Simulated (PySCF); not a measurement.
Choosing a molecule for a target property.

All species are isolated and taken at one optimised geometry, non-relativistic unless stated. Electronic properties by PySCF.

Dipoles, sizes and rotational constants follow the conformer. The torsions of the flexible species, by atom-mapped SMILES:
- `[CH3:1][SiH2:2][C:3](=[O:4])[SiH2:5]`: C1–Si2–C3–O4 180°
- `[CH2:1][S:2](=[O:3])(=[O:4])[O:5][CH:6]=[O:7]`: C1–S2–O5–C6 -2°, S2–O5–C6–O7 1°
- `[CH3:1][O:2][C+:3]1[CH:4][CH:5]=[C:6]([CH3:7])[CH2:8]1`: C1–O2–C3–C4 180°
- `[CH3:1][CH2:2][O:3][SiH2:4]`: C1–C2–O3–Si4 180°

**Question.** Wanted: smallest rotational constant below 1.3 GHz (GFN2-xTB) and isotropic g value above 2.00254 (unrestricted B3LYP/pcH-1, mean-field spin–orbit), at GFN2-xTB geometries. Which candidate meets both?
A. `[CH2]S(=O)(=O)OC=O` [radical]
B. `CCO[SiH2]` [radical]
C. `CO[C+]1[CH]C=C(C)C1` [radical]
D. `C[SiH2]C(=O)[SiH2]` [radical]

**Answer.** C. Computed values:
```
                      species  smallest rotational constant  isotropic g value
CO[C+]1[CH]C=C(C)C1 [radical]                     1.069 GHz            2.00308
 C[SiH2]C(=O)[SiH2] [radical]                     1.443 GHz            2.00439
 [CH2]S(=O)(=O)OC=O [radical]                     1.857 GHz            2.00248
          CCO[SiH2] [radical]                     2.563 GHz            2.00260
```

Timing: 4 timed runs behind this (inputs of 10 to 18 atoms) took 19 to 92 s of wall time each, on one thread of AMD EPYC 7B13 or Arm Neoverse V2. The hosts were shared with other jobs, which can slow a run.
